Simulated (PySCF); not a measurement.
## Correlation energy of Se⁻ (selenium, charge -1)

[Ar] 3d10 4s2 4p5, 2P determinant. Calculation: PySCF 2.14, in def2-QZVPPD (12s8p5d4f1g, 98 functions); the non-relativistic Hamiltonian (point nucleus). Frozen: [Ar] 3d10; 7 electrons correlated.

| level | correlation energy (mhartree) |
| --- | --- |
| CCSD | -162.53 |
| (T) | -7.22 |
| CCSD(T) | -169.75 |

Diagnostics: T1 = 0.0091, D1 = 0.0245, largest double amplitude 0.038.

**Question.** Is a single reference adequate?

**Answer.** Yes, within this model without spin-orbit coupling: T1 lies below 0.03 and no double amplitude reaches 0.07.
